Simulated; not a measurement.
Reactions of F$_{2}$H$_{3}$NSi (`N[SiH](F)F`).

Gas-phase electronic energies from the program, PBE0-D4/def2-TZVP geometries. CCSD(T)/CBS adds triple-zeta CCSD(T) − MP2 to the extrapolated MP2 energy (def2 sets, frozen cores). Small cases extrapolate CCSD(T) itself. Double bonds are as drawn, so ΔE can hold a change between cis and trans. DFT in def2-TZVPP. No spin–orbit coupling; open shells (•) take unrestricted orbitals. Spin–orbit coupling would lower the free atoms: a little for F, Si. For Ga, Ge outer-core shells are correlated without core-valence functions, so the limit isn't a true one: a few kJ/mol of doubt a bond, and 10 to 20 or more in all where bonds break to atoms. Scalar relativity is left out up to krypton. One conformer a species, not always the lowest. Close contacts that the SMILES don't draw, and that count in the energies: Al···F 2.03 Å in `N[SiH](F)[CH2][AlH2]`.

```tsv
reaction	ωB97M-V (eV)	ωB97X-V (eV)	r2SCAN-D4 (eV)	CCSD(T)/CBS(def2) (eV)
`N[SiH](F)F` + `[CH3][AlH2]` → `N[SiH](F)[CH2][AlH2]` + H–F	1.13	1.16	1.15	1.13
`N[SiH](F)F` + `[NH2][GeH2][OH]` → `[NH2][GeH2][O][SiH](N)F` + H–F	0.12	0.13	0.15	0.10
`N[SiH](F)F` + F• → `[NH][SiH](F)F`• + H–F	-0.74	-0.74	-0.88	-0.83
`N[SiH](F)F` → H• + `N[Si](F)F`•	4.50	4.46	4.22	4.49
`N[SiH](F)F` → H• + `[NH][SiH](F)F`•	5.28	5.23	5.09	5.34
`N[SiH](F)F` + H• → `N[Si](F)F`• + H₂	-0.21	-0.22	-0.45	-0.26
`N[SiH](F)F` + `B/C=[CH]\[GaH][SiH3]` → `B/C=C\[SiH](N)F` + `[F][GaH][SiH3]`	0.63	0.57	0.66	0.71
`N[SiH](F)F` + `CBO[SiH](N)F` → `N[Si@@H](F)O[Si@@H](N)F` + `CBF`	0.12	0.11	0.12	0.14
`N[SiH](F)F` → `F[Si]F` + NH₃	2.15	2.33	2.42	2.31
`N[SiH](F)F` → 2 F• + 3 H• + N• + Si•	28.08	28.08	27.87	28.19
```

Largest T1 diagnostic: 0.015, for `F[Si]F`.

Extrapolated directly: `N[SiH](F)F` → H• + `N[Si](F)F`•; `N[SiH](F)F` + H• → `N[Si](F)F`• + H₂; `N[SiH](F)F` → `F[Si]F` + NH₃; `N[SiH](F)F` → 2 F• + 3 H• + N• + Si•.

Wall-clock times of runs on species here (2 to 13 atoms): PBE0-D4/def2-TZVPP single point (17 runs), 0.05 to 19 s each on 2 to 4 threads, plus one NVIDIA H100 GPU for 3 of the runs; PBE0-D4/def2-TZVP vibrational analysis (11 runs), 0.15 to 89 s each on 2 to 4 threads. They ran on various AMD EPYC and Arm Neoverse processors (where recorded). Some hosts and some GPUs were shared, so the times are rough. The program was a development build.
